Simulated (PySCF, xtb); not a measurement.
B(H)(F)2(HOMe) (CH5BF2O), SMILES CO.FBF (of its parts, which are bonded in the computed structure), neutral, multiplicity 1.

GFN2-xTB (xtb) at its own geometry gives an orbital gap of 9.35 eV and a dipole moment of 5.12 D.

Geometry: PBE0-D3(BJ)/def2-SVP. The structure was generated by enumeration; whether it is a known compound was not checked.

**Question.** What does PBE/def2-TZVP (PySCF) give? (An estimate is asked for; the answer gives what the named calculation found.)

**Answer.** gap 6.56 eV (levels -7.31 and -0.75 eV), dipole 4.67 D.
